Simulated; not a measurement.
Consider the ligand exchange at a B–F bond: `CB(C)F` + `O=CO` → `CB(C)OC=O` + H–F.

Gas-phase electronic energies from the program, PBE0-D4/def2-TZVP geometries. CBS: MP2 limit from def2 TZ/QZ plus the TZ coupled-cluster correction, frozen cores. This one scheme is used for every species. Each species was taken in one conformer, which may not be the lowest.

```tsv
species	CCSD(T)/CBS(def2) energy (Eh)
`CB(C)F`	-204.38401
`O=CO`	-189.60296
`CB(C)OC=O`	-293.57625
H–F	-100.39570
```

Task: Work out ΔE.

Result: ΔE = (-293.57625) + (-100.39570) − (-204.38401) − (-189.60296) = 0.01502 Eh = +0.41 eV.

Largest T1 diagnostic among the species: 0.016.

At CCSD(T), def2-SVP lies +0.16 eV from the extrapolated value and def2-TZVPP +0.04 eV. In def2-TZVPP, CCSD(T) changes the Hartree–Fock value by −0.15 eV (the triples alone add −0.02 eV) and MP2 changes it by −0.18 eV.

Wall times of runs on species here: PBE0-D4/def2-TZVP vibrational analysis (4 runs), 1.2 s to 3.7 min each. They ran on 2 to 4 threads of various AMD EPYC and Arm Neoverse processors (where recorded). Some shared hosts; development build.
